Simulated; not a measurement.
Ni III, 26 electrons, occupied as [Ar] 3d6 4p2 (not the ground configuration). Calculated with a radial shooting solver on a logarithmic mesh with Libxc functionals: Dirac Kohn-Sham, LDA (Slater exchange, Perdew-Wang correlation), spin-unpolarised, spherical densities, finite nucleus; open shells fill j = l - 1/2 first; Fermi nuclear charge, rms radius 3.7757 fm.

Radial electron density D(r) = 4 pi r^2 rho(r):

r (bohr),D(r) (e/bohr)
0.003986,2.640
0.004566,3.336
0.005232,4.194
0.005946,5.178
0.006812,6.438
0.007805,7.949
0.008871,9.623
0.01016,11.69
0.01164,14.04
0.01323,16.52
0.01516,19.37
0.01737,22.36
0.0199,25.38
0.02262,28.09
0.02591,30.62
0.02969,32.59
0.03374,33.74
0.03866,34.06
0.04429,33.44
0.05034,32.13
0.05767,30.26
0.06607,28.41
0.0757,27.19
0.08603,27.10
0.09857,28.41
0.1129,31.02
0.1283,34.10
0.147,37.03
0.1685,38.43
0.1915,37.55
0.2194,34.06
0.2513,28.66
0.2879,22.80
0.3273,18.40
0.3749,16.03
0.4296,16.18
0.4882,17.77
0.5593,19.47
0.6408,19.84
0.7283,18.40
0.8344,15.29
0.956,11.43
1.095,7.769
1.245,5.072
1.426,3.175
1.634,2.116
1.857,1.607
2.128,1.303
2.438,1.056
2.77,0.8079
3.174,0.5381
3.636,0.3060
4.166,0.1446
4.735,0.05891
5.425,0.01805
6.215,0.004245
7.064,0.0008300
8.093,0.0001063

D(r) has 3 maxima, at r = 0.0377, 0.171, 0.616 bohr, and minima at 0.0813, 0.397 bohr, inside which lie 2.11, 10.76 electrons.

Time and hardware: the calculation behind this needed 0.12 s of wall time on one thread (processor not recorded).
